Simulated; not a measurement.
Values are calculated unless marked as measured or tabulated.
The hassium ion Hs3+, configuration [Hg] 5f14 6p5.5 6d4 7s1 7p0.5 (fractional occupations, a model configuration). Level of theory: Dirac Kohn-Sham, BP86, spin-unpolarised, spherical densities, finite nucleus; open shells fill j = l - 1/2 first; Fermi nuclear charge, rms radius 5.97 fm (estimated from 0.836 A^(1/3) + 0.57 fm) (a radial shooting solver on a logarithmic mesh with Libxc functionals).

Radial electron density D(r) = 4 pi r^2 rho(r):

```
   r/bohr * D(r) (the largest magnitude, 217, reaches the edge; | marks zero)
 0.002263 |                              *
 0.002634 |                                  *
 0.003091 |                                      *
 0.003628 |                                         *
 0.004257 |                                            *
 0.004956 |                                              *
 0.005816 |                                               *
 0.006825 |                                               *
 0.008009 |                                             *
 0.009324 |                                            *
  0.01094 |                                         *
  0.01284 |                                        *
  0.01507 |                                        *
  0.01768 |                                         *
  0.02058 |                                             *
  0.02416 |                                                 *
  0.02835 |                                                     *
  0.03327 |                                                      *
  0.03873 |                                                    *
  0.04545 |                                                *
  0.05333 |                                             *
  0.06259 |                                             *
  0.07286 |                                                 *
   0.0855 |                                                     *
   0.1003 |                                                      *
   0.1177 |                                                *
   0.1371 |                                         *
   0.1609 |                                     *
   0.1888 |                                       *
   0.2215 |                                          *
   0.2579 |                                       *
   0.3026 |                             *
   0.3552 |                    *
   0.4168 |                *
   0.4891 |                *
   0.5694 |                *
   0.6682 |             *
   0.7841 |          *
   0.9202 |       *
    1.071 |     *
    1.257 |   *
    1.475 |  *
    1.731 | *
    2.015 |*
    2.365 |*
    2.775 *
    3.257 *
    3.792 *
     4.45 *
    5.222 *
    6.128 *
    7.133 *
```

D(r) has 5 maxima, at r = 0.00620, 0.0327, 0.0941, 0.223, 0.513 bohr, and minima at 0.0142, 0.0578, 0.162, 0.448 bohr, inside which lie 2.20, 10.66, 30.23, 63.73 electrons.

Timing: the run behind this took 0.22 s on one thread (processor not recorded).
